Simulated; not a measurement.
Correlation energies from several functionals, in hartree. Species: Al3+ [Ne]; Hg [Hg]; Kr [Kr]. Calculated with a radial shooting solver on a logarithmic mesh with Libxc functionals: non-relativistic Kohn-Sham, r2SCAN, spin-polarised, spherical densities, point nucleus; meta-GGA in the generalised Kohn-Sham scheme. Every spin shell is full or empty, so the densities are truly spherical. Functionals are evaluated on that one density, not self-consistently.

| functional | Al3+ | Hg | Kr |
|---|---|---|---|
| PW92 | -0.84943 | -8.3229 | -3.2695 |
| VWN5 | -0.85382 | -8.3567 | -3.2842 |
| Wigner | -0.53225 | -4.3263 | -1.9088 |
| Chachiyo | -0.83434 | -8.2312 | -3.2219 |
| PBE | -0.38369 | -4.9051 | -1.7660 |
| PBEsol | -0.45185 | -5.4895 | -2.0155 |
| LYP | -0.42104 | -4.3445 | -1.7494 |
| P86 | -0.43266 | -5.5126 | -2.0078 |
| PW91 | -0.42451 | -5.2599 | -1.9133 |
| OP (B88) | -0.42465 | -4.2559 | -1.6897 |
| TPSS | -0.38701 | -4.9037 | -1.7695 |
| SCAN | -0.37232 | -4.9423 | -1.7586 |
| r2SCAN | -0.37557 | -4.9575 | -1.7723 |
| B95 | -0.45382 | -6.0738 | -2.1126 |
| Tao-Mo | -0.34746 | -4.7954 | -1.6871 |

Time and hardware: 3 timed runs behind this took 0.16 to 0.44 s of wall time each, on one thread (processor not recorded).
